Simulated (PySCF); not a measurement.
fluoroethane (C2H5F), singlet, at the geometry optimised at the base level. Base run: HF/STO-3G, frequencies (PySCF).

The PySCF input:
```python
from pyscf import gto, scf
from pyscf.hessian import thermo

mol = gto.M(
    atom='''
C     1.203022   -0.145639    0.254095
C    -0.323032   -0.395605    0.214461
F    -0.972983    0.589063   -0.511973
H     1.688783   -0.928767    0.827715
H     1.613534   -0.143851   -0.750995
H     1.418849    0.811715    0.718446
H    -0.719950   -0.416463    1.238971
H    -0.524305   -1.376741   -0.237715
''',
    basis='sto-3g',
    charge=0,
    spin=0,
    verbose=3,
)

mf = scf.RHF(mol)
mf.kernel()
hess = mf.Hessian().kernel()
freq = thermo.harmonic_analysis(mf.mol, hess)
thermo.dump_normal_mode(mf.mol, freq)
th = thermo.thermo(mf, freq['freq_au'], 298.15, 101325)
thermo.dump_thermo(mf.mol, th)
```

The base run was repeated with changes; each row names its change, and settings that it needs were set with it.

| change | lowest frequency (cm⁻¹, imaginary negative) | highest frequency (cm⁻¹) | ZPE (kcal/mol) | G - E (kcal/mol) | S (cal/mol/K) | symmetry number |
|---|---|---|---|---|---|---|
| base | 224 | 3759 | 50.57 | 34.76 | 62.9 | 1 |
| basis, same geometry = cc-pVDZ | 168 | 3327 | 44.76 | 28.83 | 63.7 | 1 |
| geometry = the start, not optimised at this level | 251 | 3751 | 50.85 | 35.10 | 62.6 | 1 |
| pressure (Pa) = 100 | 224 | 3759 | 50.57 | 30.66 | 76.6 | 1 |
| rotations projected out = off | -1 | 3759 | 50.57 | 31.36 | 76.3 | 1 |
| geometry = optimised, then displaced by 0.05 Å | -390 | 4329 | 50.14 | 34.49 | 61.6 | 1 |
| temperature (K) = 1500 | 224 | 3759 | 50.57 | -64.65 | 99.2 | 1 |
| isotope = D at atom 4 | … | 3759 | … | - | - | - |
| temperature (K) = 200 | 224 | 3759 | 50.57 | 40.71 | 58.3 | 1 |

Task: Complete the blanks.

Result: 
- isotope = D at atom 4, lowest frequency (cm⁻¹, imaginary negative): 198
- isotope = D at atom 4, ZPE (kcal/mol): 48.20

Harmonic values, unscaled, for an ideal gas; the base geometry was optimised at the base level, and rows that don't name a geometry use it.
